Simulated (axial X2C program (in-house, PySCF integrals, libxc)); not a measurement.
Values are calculated unless marked as measured or tabulated.
LiAt: input and output of an EOM-EE-CCSD run

Program: an axial X2C code built on PySCF integrals.

Input and command:
```json
{"zs": [85, 3], "q": 0, "bas": ["dyall-acv3z", "dyall-acv3z"], "r0": 2.8, "eom": "ee", "thr": -2.0, "nmax": 88}
```
```bash
python soeom.py task.json out
```

Keys: zs atomic numbers; q charge; bas basis sets; r0 starting distance in Å; eom kind of EOM run; thr threshold in hartree for freezing inner shells (an s shell follows its p shell); nmax most natural virtual spinors.

Output at R = 2.497 Å (near the PBE0 minimum at charge 0 of the determinant lowest at the starting distance; the state shown can have its own minimum elsewhere), reference LiAt:

```
two-component X2C + atomic mean field  HF
basis functions 215  fitting functions 1110  grid points 5082
iter        total energy     max residual
   1     -22885.890086182     1.16e+00
   2     -22885.918971126     1.24e-02
   3     -22885.919386246     1.53e-02
   4     -22885.919430504     1.95e-03
   5     -22885.919437403     6.11e-04
   6     -22885.919437894     1.40e-04
   7     -22885.919437981     2.07e-05
   8     -22885.919437986     4.84e-06
   9     -22885.919437987     1.98e-06
converged
one-electron -31330.16691216  Coulomb 8829.94795367  exact exchange -416.77060436  xc functional 0.00000000  nuclear repulsion 54.04092462  atomic mean-field constant -22.97079975
correlated 18  virtual 256  natural virtual 84  E(MP2) -0.618776983  MP2 remainder -0.112306575
iter   CCSD correlation   residual
   1     -0.453895707   1.21e-01
   2     -0.466195342   3.07e-02
   3     -0.466800785   8.29e-03
   4     -0.466745018   2.11e-03
   5     -0.466757003   6.95e-04
   6     -0.466760538   2.17e-04
   7     -0.466760464   8.25e-05
   8     -0.466760851   2.89e-05
   9     -0.466760581   1.05e-05
  10     -0.466760571   3.78e-06
(T) -0.008815763  T1 0.0075  D1 0.0192  max T2 0.049
EOM-EE-CCSD roots
2*Omega      energy/Eh   energy/eV  one-particle weight
    0       0.13872263      3.7748      0.961
    0       0.14613758      3.9766      0.952
    0       0.18219440      4.9578      0.960
    0       0.19368939      5.2706      0.954
    0       0.20059644      5.4585      0.959
    2       0.12849558      3.4965      0.954
    2       0.13962318      3.7993      0.960
    2       0.18530272      5.0423      0.958
    2       0.19790495      5.3853      0.961
    4       0.12681647      3.4509      0.957
    4       0.18757283      5.1041      0.956
    4       0.19652286      5.3477      0.962
    6       0.18341256      4.9909      0.960
```
T1 in the output is the amplitude norm over the root of the electron number; divide by √2 for the Lee–Taylor value.

Reference electrons by ω block (each with its −ω partner): 1/2: 25, 3/2: 13, 5/2: 5, 7/2: 1. Root energies count from the CCSD energy of the reference. All roots sought are printed; those with a small one-particle weight need a further excitation, are placed far too high, and may in truth lie low or lowest. Inner shells are frozen, and levels at this size can be off by some tenths of an eV.

The calculation behind this (2 atoms in its input) took 52 s on one thread of Arm Neoverse V2. The host was shared with other jobs.
